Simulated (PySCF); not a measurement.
The aim was a calculation of H5BrN2Si, singlet, at a GFN2-xTB geometry with HF/6-31G, IEF-PCM(water) run with PySCF.

PySCF was given this input:
```python
from pyscf import gto, scf, solvent

mol = gto.Mole()
mol.atom = '''
    Si   -0.43695340   -0.54684981    0.74017060
    N    -1.49273345   -1.39995346   -0.30144300
    N     0.69508091   -1.69795205    1.30393248
    Br    0.40667576    1.03135245   -0.60051398
    H    -0.94368432    0.17332828    1.89672607
    H    -2.08775118   -0.89245000   -0.93472405
    H    -1.95584916   -2.22233388    0.04365467
    H     1.05288256   -2.39193659    0.66893977
    H     1.40166616   -1.42270781    1.96357792
'''
mol.basis = '6-31g'
mol.verbose = 3
mol.build()

mf = scf.RHF(mol)
mf.PCM()
mf.kernel()
```

It wrote (shortened):

```
converged SCF energy = -2972.77090636898
```

Problem. Find the mistake and give the fix.

Solution. mf.PCM() returns a new object, which wasn't kept. The run ends without an error, but with the wrong result: -2972.77091 Eh against -2972.78619 Eh for the correct input (9.59 kcal/mol). Mend: mf = mf.PCM().
```diff
 mf = scf.RHF(mol)
-mf.PCM()
+mf = mf.PCM()
+mf.with_solvent.method = 'IEF-PCM'
+mf.with_solvent.eps = 78.3553
 mf.kernel()
```
